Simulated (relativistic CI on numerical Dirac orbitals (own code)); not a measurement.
## Radial parameters of Db LXXVIII

These numbers are calculated, not measured: Dirac-Coulomb-Breit CI, separate exchange-only KLI orbitals for each configuration, QED by a radiative potential, unscaled Slater integrals (own radial code, finite nucleus).

Slater integrals F^k, G^k are unscaled and averaged over j, outside the closed core [Ne] 3s2; ζ comes from projecting the Hamiltonian with its Breit term on Σ l·s of the shell.

- 3p⁶3d⁹4s: ζ(3d) = 1.132e+06, G^2(3d,4s) = 108840 cm⁻¹; <r>(3d) = 0.1128, <r^2>(3d) = 0.01476, <r>(4s) = 0.2301, <r^2>(4s) = 0.05997 (bohr units).
- 3p⁶3d⁹4p: ζ(3d) = 1.1323e+06, F^2(3d,4p) = 312520, G^1(3d,4p) = 100320, G^3(3d,4p) = 102440, ζ(4p) = 3.6734e+06 cm⁻¹; <r>(3d) = 0.1127, <r^2>(3d) = 0.01476, <r>(4p) = 0.2423, <r^2>(4p) = 0.06705 (bohr units).
- 3p⁶3d⁹4d: ζ(3d) = 1.1321e+06, F^2(3d,4d) = 330290, F^4(3d,4d) = 170920, G^0(3d,4d) = 101780, G^2(3d,4d) = 133160, G^4(3d,4d) = 106200, ζ(4d) = 420880 cm⁻¹; <r>(3d) = 0.1128, <r^2>(3d) = 0.01476, <r>(4d) = 0.2407, <r^2>(4d) = 0.06655 (bohr units).

Averages of the first 10 configurations, taken without configuration mixing, which lowers the lowest level and can move excited configurations by several eV; other configurations of the list can lie among them:

| Configuration | Parity | States | Average energy above the lowest level (eV) |
| --- | --- | --- | --- |
| 3p⁶3d¹⁰ | even | 1 | 0.6 |
| 3p⁶3d⁹4s | even | 20 | 3677.7 |
| 3p⁶3d⁹4p | odd | 60 | 4317.4 |
| 3p⁶3d⁹4d | even | 100 | 4876.6 |
| 3p⁵3d¹⁰4s | odd | 12 | 5144.9 |
| 3p⁶3d⁹4f | odd | 140 | 5209.0 |
| 3p⁶3d⁸4s² | even | 45 | 7409.5 |
| 3p⁵3d¹⁰4p | even | 36 | 5785.1 |
| 3p⁶3d⁸4s4p | odd | 540 | 8039.7 |
| 3p⁵3d¹⁰4d | odd | 60 | 6343.0 |

The run behind this took 1.6 s of wall time on one thread (processor not recorded).
